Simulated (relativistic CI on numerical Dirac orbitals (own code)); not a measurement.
Radial Dirac CI calculation of Cl10+.

Command:

```sh
python run_levels.py task.json out
```

Input:

```
atom Cl  Z=17  charge=10  electrons=7
nucleus A=35  rms_radius_fm=3.3654
hamiltonian dirac-coulomb  breit=on  qed=on  c_scale=1
orbitals kli  potential=per-configuration
slater_scale 0.5
correlation none
mixing on
grid step=0.04 r_max=6.16
scf mixing=0.4 start=green max_iterations=150 tolerance=2e-08 node_fill=0.05
configurations
  [He] 2s2 2p3
end
```

Output:

```
SCF 1: [He] 2s2 2p3
 iter      energy (Ha)   residual   last orbital (Ha)
    1      -398.364528   1.61e+00    -26.67154
    2      -400.578982   9.10e-01    -23.24033
    3      -401.630666   1.22e-02    -19.31312
    4      -401.631033   1.06e-02    -19.31963
    5      -401.631049   1.87e-04    -19.26561
    6      -401.631049   6.84e-05    -19.26543
    7      -401.631049   6.46e-07    -19.26527
    8      -401.631049   1.22e-07    -19.26526
    9      -401.631049   9.73e-10    -19.26526
orbital energies (Ha): 1s -115.8315  2s -21.1619  2p1/2 -19.3442  2p3/2 -19.2653
configuration averages (Ha): Dirac-Coulomb, Breit, QED
  2p3                           -401.631049    0.090504    0.071810
levels: no., configuration, term, J, E (cm-1), weight
   1 2p3                    4S*  3/2              0.0  0.98
   2 2p3                    2D*  3/2          45035.3  0.91
   3 2p3                    2D*  5/2          48000.9  1.00
   4 2p3                    2P*  1/2          80147.8  1.00
   5 2p3                    2P*  3/2          85041.5  0.90
lowest total energy -401.689405 Ha
end: converged
```

Against the reference input this run has: Slater scale 0.5, grid step 0.04, end of the grid at 6.16 bohr. The reference run ends at -401.900440 Ha with Breit and QED terms.
